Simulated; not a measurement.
No2+, 100 electrons, occupied as [Rn] 5f14 (the NIST ground configuration). Method: scalar-relativistic Kohn-Sham, LDA (Slater exchange, VWN5 correlation), spin-unpolarised, spherical densities, point nucleus; hard spherical wall at 2.5 bohr; computed with a radial shooting solver on a logarithmic mesh with Libxc functionals.

Unscreened Slater integrals over Kohn-Sham orbitals (cm^-1). Empty in this configuration: 6d.

F0(5f,5f): 199910
F2(5f,5f): 100370
F4(5f,5f): 65742
F6(5f,5f): 48321
F0(5f,6p): 160120
F2(5f,6p): 72354
G2(5f,6p): 45333
G4(5f,6p): 34521
F0(5f,6s): 178130
G3(5f,6s): 55558
F0(5f,5d): 228180
F2(5f,5d): 110310
F4(5f,5d): 71652
G1(5f,5d): 133200
G3(5f,5d): 82362
G5(5f,5d): 58810
F0(5f,6d): 147420
F2(5f,6d): 60318
F4(5f,6d): 35092
G1(5f,6d): 30860
G3(5f,6d): 26916
G5(5f,6d): 21548
F0(6p,6p): 143350
F2(6p,6p): 82286
F0(6p,6s): 152500
G1(6p,6s): 97218
F0(6p,5d): 170650
F2(6p,5d): 58545
G1(6p,5d): 16995
G3(6p,5d): 16353
F0(6p,6d): 135240
F2(6p,6d): 76255
G1(6p,6d): 88362
G3(6p,6d): 59091
F0(6s,6s): 165910
F0(6s,5d): 194320
G2(6s,5d): 34070
F0(6s,6d): 141620
G2(6s,6d): 51402
F0(5d,5d): 273710
F2(5d,5d): 144170
F4(5d,5d): 98300
F0(5d,6d): 155700
F2(5d,6d): 46840
F4(5d,6d): 22739
G0(5d,6d): 9882.9
G2(5d,6d): 13033
G4(5d,6d): 11292
F0(6d,6d): 129450
F2(6d,6d): 75958
F4(6d,6d): 54750

Timing: the run behind this needed 0.27 s (wall time) on one thread of Intel Xeon Platinum 8259CL. The host was shared with other jobs.
